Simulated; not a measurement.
Reactions of C5H14ClNO2Zr, SMILES `C[O][Zr]([Cl])([NH]C(C)C)[O]C`.

Gas-phase electronic energies from the program, PBE0-D4/def2-TZVP geometries. CCSD(T)/CBS is the MP2 limit (def2-TZVPP, def2-QZVPP) plus CCSD(T) − MP2 in def2-TZVPP, frozen cores. Functionals use def2-TZVPP. def2 core potentials past Kr. For Hf, Zr outer-core shells are correlated without core-valence functions, which leaves a few kJ/mol of doubt a bond. One conformer a species, not always the lowest.

| reaction | PBE0-D4 (kJ/mol) | MP2/CBS(def2) (kJ/mol) | r2SCAN-D4 (kJ/mol) | CCSD(T)/CBS(def2) (kJ/mol) |
| --- | --- | --- | --- | --- |
| `C[O][Zr]([Cl])([NH]C(C)C)[O]C` + `C[SiH2][SiH](O)Cl` → `C[O][Zr]([OH])([NH]C(C)C)[O]C` + `C[SiH2][SiH](Cl)Cl` | 55 | 56 | 58 | 56 |
| `C[O][Zr]([Cl])([NH]C(C)C)[O]C` + `[NH2][Hf]([F])([Cl])[Cl]` → `C[O][Zr]([NH2])([Cl])[O]C` + `CC(C)[NH][Hf]([F])([Cl])[Cl]` | 1 | 0 | 1 | 1 |
| `C[O][Zr]([Cl])([NH]C(C)C)[O]C` + `NB(F)Cl` → `CC(C)NB(F)Cl` + `C[O][Zr]([NH2])([Cl])[O]C` | 0 | 3 | 1 | 2 |
| `C[O][Zr]([Cl])([NH]C(C)C)[O]C` + `[NH2][Al]([F])[F]` → `CC(C)[NH][Al]([F])[F]` + `C[O][Zr]([NH2])([Cl])[O]C` | 10 | 18 | 10 | 15 |

Largest T1 diagnostic: 0.016, for `C[O][Zr]([NH2])([Cl])[O]C`.

Wall times of runs on species here: PBE0-D4/def2-TZVP vibrational analysis (7 runs), 30 s to 4.4 min each. They ran on 2 to 4 threads of various AMD EPYC, Arm Neoverse and Intel Xeon processors (where recorded), plus one NVIDIA H100 GPU for 2 of the runs. Some shared hosts and GPUs; development build.
